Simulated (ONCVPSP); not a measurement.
antimony: ONCV pseudisation with PBE, scalar-relativistic reference atom.

ONCVPSP 4.0.1 input, shortened (lines: element, Z, core and valence counts, functional; n l f; lmax; l rc ep ncon nbas qcut; lloc lpopt rc5 dvloc0; l nproj debl; icmod fcfact rcfact), PBE, scalar-relativistic:

```
  Sb 51.00    9    2        4      upf
    1    0    2.00
    2    0    2.00
    2    1    6.00
    3    0    2.00
    3    1    6.00
    3    2   10.00
    4    0    2.00
    4    1    6.00
    4    2   10.00
    5    0    2.00
    5    1    3.00
    2
    0    1.65    0.00    4    8    4.90
    1    2.35    0.00    4    8    3.60
    2    2.55    0.07    4    8    4.10
    4    3    1.25    0.00
    0    2    3.10
    1    2    3.80
    2    3    1.70
    0    0.00    0.00
```

All-electron outer shells of the reference configuration (PBE, scalar-relativistic, ld1.x):

```json
{"shell": "4p", "level (eV)": "-101.79", "outermost node (bohr)": "0.39", "outermost maximum (bohr)": "0.76"}
{"shell": "4d", "level (eV)": "-33.51", "outermost node (bohr)": "0.38", "outermost maximum (bohr)": "0.84"}
{"shell": "5s", "level (eV)": "-12.83", "outermost node (bohr)": "0.95", "outermost maximum (bohr)": "1.90"}
{"shell": "5p", "level (eV)": "-4.83", "outermost node (bohr)": "1.04", "outermost maximum (bohr)": "2.35"}
```

**Question.** Does the generator finish with these settings?

**Answer.** No. ONCVPSP 4.0.1 stopped with "ERROR pspot: first pseudo wave function has node, program will stop": the optimised pseudo-wave of the first projector has a node, so the radial equation cannot be inverted for a potential. It happened in the s channel.

Run time: the ONCVPSP run behind this lasted 0.24 s of wall time on one thread (processor not recorded).
